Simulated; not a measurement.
```yaml
crystal:
  periodic: [false, false, false]
  atoms:
    - {symbol: C, position_ang: [-0.035808, 1.487728, -0.699495]}
    - {symbol: B, position_ang: [0.102518, 0.139125, 0.073887]}
    - {symbol: C, position_ang: [1.138506, -0.012517, 1.231010]}
    - {symbol: Si, position_ang: [-1.064572, -1.427090, -0.484932]}
    - {symbol: H, position_ang: [-0.401934, 1.413164, -1.725709]}
    - {symbol: H, position_ang: [-0.812861, 2.041289, -0.145804]}
    - {symbol: H, position_ang: [0.860915, 2.113625, -0.669491]}
    - {symbol: H, position_ang: [0.817462, -0.659545, 2.050771]}
    - {symbol: H, position_ang: [2.001837, -0.527855, 0.778255]}
    - {symbol: H, position_ang: [1.515829, 0.933358, 1.629805]}
    - {symbol: H, position_ang: [-0.475467, -2.041991, -1.713941]}
    - {symbol: H, position_ang: [-1.181592, -2.506347, 0.537412]}
    - {symbol: H, position_ang: [-2.444334, -0.987845, -0.846968]}
basis:
  gaussian: {orbitals: def2-mTZVPP, nuclear_model: gaussian}
hamiltonian: {xc: {name: B2PLYP}}
accuracy: high
output: {forces: true}
```

```sh
$ dft run in.yaml --threads 4 --pin off --events-out ev --progress --plain --max-ram 10444MiB
```

Output, abridged:

```
Functional definition: B2PLYP
  name "B2PLYP"
  cite "Grimme, J. Chem. Phys. 124, 034108 (2006) doi:10.1063/1.2148954"
  cite "Becke, Phys. Rev. A 38, 3098 (1988) doi:10.1103/PhysRevA.38.3098"
  cite "Lee, Yang & Parr, Phys. Rev. B 37, 785 (1988) doi:10.1103/PhysRevB.37.785"
  parameter a = 0.53
  parameter c = 0.27
  exchange = (1 - a)*b88_x + a*exact_x
  correlation = (1 - c)*lyp_c + c*(mp2_os + mp2_ss)
2935 factors; integrals over basis functions are off by at most 1.1e-8 eV
mean field evaluation 1: about -10758.8558 eV, gradient 4.6e1 eV
mean field evaluation 2: about -10758.8592 eV, gradient 4.6e1 eV
mean field evaluation 4: about -10763.9136 eV, gradient 1.9e0 eV
mean field evaluation 8: about -10763.9270 eV, gradient 2.9e-2 eV
mean field evaluation 16: about -10763.9270 eV, gradient 4.8e-6 eV
mean field -10763.92696804 eV, -395.5670200238 hartree, gradient 4.0e-8 eV, S^2 0.000000; 0 other end points of the search recorded, 0 dependent functions left out
8 core orbitals not correlated: weight in the atoms' cores, before any rotation towards them, 1.000 or more for the frozen orbitals, at most 0.000 for the correlated occupied ones
reference -10763.92699922 eV, -395.5670211694 hartree; 12, 12 occupied and 109, 109 virtual orbitals, 2935 factors
second order -16.56650593 eV of doubles, -0.00000000 eV of singles
the calculation of the forces begins
Total energy: -10768.39995582 eV, -395.7313992926 hartree
Atom 0 at    -0.035808     1.487728    -0.699495 Å, force    -0.032805     0.147445    -0.022107 eV/Å
Atom 1 at     0.102518     0.139125     0.073887 Å, force    -0.052451    -0.068388    -0.016781 eV/Å
Atom 2 at     1.138506    -0.012517     1.231010 Å, force     0.129951    -0.023852     0.075851 eV/Å
Atom 3 at    -1.064572    -1.427090    -0.484932 Å, force    -0.139079    -0.185866    -0.087753 eV/Å
Atom 4 at    -0.401934     1.413164    -1.725709 Å, force     0.043246     0.009277     0.049652 eV/Å
Atom 5 at    -0.812861     2.041289    -0.145804 Å, force     0.039768    -0.013484    -0.029962 eV/Å
Atom 6 at     0.860915     2.113625    -0.669491 Å, force    -0.048407    -0.037630    -0.026899 eV/Å
Atom 7 at     0.817462    -0.659545     2.050771 Å, force     0.016719     0.058050    -0.030974 eV/Å
Atom 8 at     2.001837    -0.527855     0.778255 Å, force    -0.030556     0.033061     0.025730 eV/Å
Atom 9 at     1.515829     0.933358     1.629805 Å, force    -0.030887    -0.058955    -0.002332 eV/Å
Atom 10 at    -0.475467    -2.041991    -1.713941 Å, force    -0.072408     0.066042     0.145781 eV/Å
Atom 11 at    -1.181592    -2.506347     0.537412 Å, force     0.011851     0.132717    -0.126840 eV/Å
Atom 12 at    -2.444334    -0.987845    -0.846968 Å, force     0.165058    -0.058418     0.046635 eV/Å
Dipole moment:     0.147540     0.204372     0.089254 e Å
```

It took 13 s on 4 threads of an Arm Neoverse V2 on a shared host, with 0.66 GiB of host memory at the peak.
